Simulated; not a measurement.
Values are calculated unless marked as measured or tabulated.
Isoelectronic series with 20 electrons, each ion in its NIST ground configuration. Code: a radial shooting solver on a logarithmic mesh with Libxc functionals. Model: scalar-relativistic Kohn-Sham, PBE, spin-polarised, spherical densities, point nucleus; open shells are filled with parallel spins first (spin-orbit coupling, left out, can overturn this in heavy ions). Total energies (hartree) and mean radii <r> (bohr) (* marks an orbital that is empty in some or all of the ions):

ion    configuration  E (hartree)     4s*      3p      3s
Ca          [Ar] 4s2   -680.32517   4.020   1.271   1.156
Mn5+        [Ar] 3d2  -1151.77847   1.988  0.8499  0.8198
Zn10+       [Ar] 3d2  -1756.50930   1.352  0.6268  0.6232
Br15+       [Ar] 3d2  -2495.96157   1.036  0.4973  0.5018
Rh25+       [Ar] 3d2  -4390.19405  0.7078  0.3517  0.3593
Sn30+       [Ar] 3d2  -5552.24027  0.6104  0.3064  0.3137
Cs35+       [Ar] 3d2   -6863.6299  0.5358  0.2712  0.2777
Nd40+       [Ar] 3d2   -8329.9618  0.4766  0.2430  0.2485
Tb45+       [Ar] 3d2   -9957.8519  0.4283  0.2198  0.2243
Yb50+       [Ar] 3d2  -11755.1320  0.3881  0.2004  0.2038
Re55+       [Ar] 3d2  -13731.1194  0.3539  0.1840  0.1862
Hg60+       [Ar] 3d2  -15896.9848  0.3245  0.1698  0.1708
At65+       [Ar] 3d2  -18266.2666  0.2988  0.1574  0.1573

Estimate the row of Zr20+ ([Ar] 3d2).

Answer. E (hartree) -3372.75939; 4s* 0.8410; 3p 0.4121; 3s 0.4193.

Run times: 14 timed runs behind this took 0.18 to 0.2 s of wall time each (median 0.2 s), on one thread (processor not recorded).
